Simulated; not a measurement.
Hs, configuration [Hg] 5f14 6p4 6d6 7s2 7d2 (not the ground configuration). Method: Dirac Kohn-Sham, PBE, spin-unpolarised, spherical densities, finite nucleus; open shells fill j = l - 1/2 first; Fermi nuclear charge, rms radius 5.97 fm (estimated from 0.836 A^(1/3) + 0.57 fm); computed with a radial shooting solver on a logarithmic mesh with Libxc functionals.

X-ray form factor f0, the Fourier transform of the density (f0(0) = 108):

sin(theta)/lambda (1/angstrom),f0 (electrons)
0.05,105.483
0.1,101.552
0.15,97.151
0.2,92.234
0.25,87.277
0.3,82.538
0.4,73.934
0.5,66.443
0.6,59.993
0.8,49.915
1,42.752
1.25,36.304
1.5,31.325
2,23.478

Time and hardware: the calculation behind this took 0.2 s on one thread (processor not recorded).
